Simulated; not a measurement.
Ionisation ladder of platinum, from Pt to Pt21+. Each ion is in the ground configuration listed by NIST, and IE = E(next ion) - E(this ion). Calculated with a radial shooting solver on a logarithmic mesh with Libxc functionals: scalar-relativistic Kohn-Sham, PBEsol, spin-polarised, spherical densities, finite nucleus; open shells are filled with parallel spins first (spin-orbit coupling, left out, can overturn this in heavy ions); Fermi nuclear charge, rms radius 5.427 fm.

| species | configuration | E (hartree) | IE, Delta-SCF (eV) | -e(HOMO) (eV) | HOMO | <r> HOMO (bohr) | IE, NIST (eV) | kind | error (eV) |
|---|---|---|---|---|---|---|---|---|---|
| Pt | [Xe] 4f14 5d9 6s1 | -18404.5512 | 9.552 | 5.651 | 5d down | 1.69 | 8.959 | exp. | +0.593 |
| Pt+ | [Xe] 4f14 5d9 | -18404.2001 | 19.485 | 14.018 | 5d down | 1.65 | 18.6 | exp. | +0.925 |
| Pt2+ | [Xe] 4f14 5d8 | -18403.4841 | 31.273 | 25.184 | 5d down | 1.56 | 29 | theory | +2.273 |
| Pt3+ | [Xe] 4f14 5d7 | -18402.3348 | 44.124 | 37.551 | 5d down | 1.49 | 43 | theory | +1.124 |
| Pt4+ | [Xe] 4f14 5d6 | -18400.7133 | 57.816 | 50.859 | 5d down | 1.43 | 56 | theory | +1.816 |
| Pt5+ | [Xe] 4f14 5d5 | -18398.5886 | 77.082 | 69.396 | 5d up | 1.38 | 75 | theory | +2.082 |
| Pt6+ | [Xe] 4f14 5d4 | -18395.7559 | 92.938 | 84.932 | 5d up | 1.34 | 91 | theory | +1.938 |
| Pt7+ | [Xe] 4f14 5d3 | -18392.3404 | 109.40 | 101.11 | 5d up | 1.30 | 109 | theory | +0.4 |
| Pt8+ | [Xe] 4f14 5d2 | -18388.3202 | 126.37 | 117.85 | 5d up | 1.27 | 126 | theory | +0.4 |
| Pt9+ | [Xe] 4f14 5d1 | -18383.6761 | 143.79 | 135.07 | 5d up | 1.24 | 145 | semi-emp. | -1.1 |
| Pt10+ | [Xe] 4f14 | -18378.3920 | 224.49 | 214.11 | 5p | 1.02 | 220 | semi-emp. | +4.1 |
| Pt11+ | [Kr] 4d10 4f14 5s2 5p5 | -18370.1421 | 245.65 | 235.19 | 5p down | 1.01 | 245 | theory | +0.6 |
| Pt12+ | [Kr] 4d10 4f14 5s2 5p4 | -18361.1148 | 266.89 | 256.43 | 5p down | 0.992 | 269 | theory | -2.1 |
| Pt13+ | [Kr] 4d10 4f14 5s2 5p3 | -18351.3068 | 293.85 | 282.86 | 5p up | 0.979 | 293 | theory | +0.8 |
| Pt14+ | [Kr] 4d10 4f14 5s2 5p2 | -18340.5080 | 316.26 | 305.23 | 5p up | 0.967 | 332 | theory | -15.7 |
| Pt15+ | [Kr] 4d10 4f14 5s2 5p1 | -18328.8856 | 338.69 | 327.69 | 5p up | 0.955 | 358 | theory | -19.3 |
| Pt16+ | [Kr] 4d10 4f14 5s2 | -18316.4388 | 417.74 | 397.94 | 4f | 0.491 | 392 | theory | +25.7 |
| Pt17+ | [Kr] 4d10 4f13 5s2 | -18301.0873 | 458.26 | 435.79 | 5s down | 0.853 | 445 | theory | +13.3 |
| Pt18+ | [Kr] 4d10 4f12 5s2 | -18284.2466 | 478.69 | 466.33 | 5s down | 0.841 | 479 | theory | -0.3 |
| Pt19+ | [Kr] 4d10 4f12 5s1 | -18266.6550 | 508.09 | 495.47 | 5s up | 0.832 | 507 | theory | +1.1 |
| Pt20+ | [Kr] 4d10 4f12 | -18247.9832 | 563.93 | 542.24 | 4f down | 0.467 | 550 | theory | +13.9 |
| Pt21+ | [Kr] 4d10 4f11 | -18227.2593 | 608.22 | 585.96 | 4f down | 0.459 | 610 | theory | -1.8 |

Reference values: NIST Atomic Spectra Database (exp. = measured, semi-emp. = semi-empirical, theory = theoretical value adopted there). Errors are taken from the NIST values before rounding. The ionisation energy per charge of the ion left behind rises most, in proportion, at Pt10+ ([Xe] 4f14), from 14.379 to 20.408 eV. Against the entries that are not theoretical the mean signed error is +3.2 % and the largest +6.6 %. Open shells are spherical and high-spin; term and fine-structure splittings are not resolved. Spin-orbit splitting is averaged out at the scalar-relativistic level.

Run times: 23 timed runs behind this needed 0.33 to 0.47 s of wall time each (median 0.4 s), on one thread (processor not recorded).
